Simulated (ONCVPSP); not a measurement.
# Pseudopotential generation for nickel (Ni): ONCV, PBE, fully relativistic.

ONCVPSP 4.0.1 input, shortened (lines: element, Z, core and valence counts, functional; n l f; lmax; l rc ep ncon nbas qcut; lloc lpopt rc5 dvloc0; l nproj debl; icmod fcfact rcfact), PBE, fully relativistic:

```
  Ni 28.00    3    4        4      upf
    1    0    2.00
    2    0    2.00
    2    1    6.00
    3    0    2.00
    3    1    6.00
    3    2    8.00
    4    0    1.75
    2
    0    1.35    0.00    4    6    7.40
    1    0.90    0.00    4    8   16.90
    2    0.90    0.00    4    8   20.10
    2    5    0.90    0.00
    0    2    2.10
    1    2    2.80
    2    0    3.90
    3    5.75    1.25
```

Open shells are filled in proportion to 2j + 1.

All-electron outer shells of the reference configuration (PBE, scalar-relativistic, ld1.x):

```tsv
shell	level (eV)	outermost node (bohr)	outermost maximum (bohr)
2p	-846.77	–	0.16
3s	-113.18	0.30	0.64
3p	-73.51	0.27	0.65
3d	-10.98	–	0.63
4s	-7.42	0.92	2.21
```

Question: Does the generator finish with these settings?

Answer: No. ONCVPSP 4.0.1 stopped with "test_data: must have ncon+3 <= nbas <= ncon+5, l= 0": the input breaks a rule of the program on the basis size: nbas must lie between ncon + 3 and ncon + 5.

The ONCVPSP run behind this lasted 0.01 s of wall time on one thread (processor not recorded).
